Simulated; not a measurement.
Reactions of CH5PSSi (`P[SiH]1CS1`).

Calculated with an electronic-structure code (gas phase, PBE0-D4/def2-TZVP geometries, no zero-point term in ΔE). CBS: MP2 limit from def2 TZ/QZ plus the TZ coupled-cluster correction, frozen cores. This one scheme is used for every species. Functionals use def2-TZVPP. def2 core potentials past Kr. For Ga, Ge, Sn outer-core shells are correlated without core-valence functions, which leaves a few kJ/mol of doubt a bond. Scalar relativity is left out up to krypton. One conformer a species, not always the lowest.

```tsv
reaction	PBE0-D4 (kJ/mol)	HF/CBS(def2) (kJ/mol)
`P[SiH]1CS1` + `C[SiH2][AlH][OH]` → `C[SiH]1CS1` + `[OH][AlH][SiH2]P`	-11	-14
`P[SiH]1CS1` + `[CH3][GeH]([CH3])[SiH3]` → `[CH3][GeH]([SiH3])[PH2]` + `C[SiH]1CS1`	-24	-29
`P[SiH]1CS1` + `[PH2][GaH2]` → `P[PH][GaH2]` + `C1[SiH2]S1`	24	40
`P[SiH]1CS1` + `C[SiH2]O[SiH3]` → `C[SiH2]OP` + `[SiH3][SiH]1CS1`	128	141
`P[SiH]1CS1` + `CC[SiH2]C#N` → `N#C[SiH]1CS1` + `CC[SiH2]P`	19	22
`P[SiH]1CS1` + `[CH3][Zn][NH2]` → `[CH3][Zn][PH2]` + `N[SiH]1CS1`	-69	-91
`P[SiH]1CS1` + `CC[SiH](O)[SiH3]` → `[SiH3][SiH]1CS1` + `CC[SiH](O)P`	-8	-6
`P[SiH]1CS1` + PH₃ → `PP` + `C1[SiH2]S1`	28	20
`P[SiH]1CS1` + `[SH][SnH3]` → `[PH2][SnH2][SH]` + `C1[SiH2]S1`	-10	-18
`P[SiH]1CS1` + `O[SiH2][AlH][Cl]` → `O[SiH]1CS1` + `P[SiH2][AlH][Cl]`	-27	-29
```

(1) Give the CCSD(T)/CBS values in the same order. (An estimate is asked.)

Largest T1 diagnostic: 0.014, for `P[PH][GaH2]`.

Results:

(1) The program gave: -11, -24, 21, 135, 19, -69, -9, 26, -17, -27 kJ/mol.

Wall times of runs on species here (4 to 15 atoms): PBE0-D4/def2-TZVPP single point (27 runs), 0.65 to 8.5 s each on 2 to 4 threads, plus one NVIDIA H100 GPU for 2 of the runs; PBE0-D4/def2-TZVP vibrational analysis (22 runs), 8.5 s to 6.1 min each on 2 to 4 threads. They ran on various AMD EPYC, Arm Neoverse and Intel Xeon processors (where recorded). Some hosts and some GPUs were shared, so the times are rough. The program was a development build.
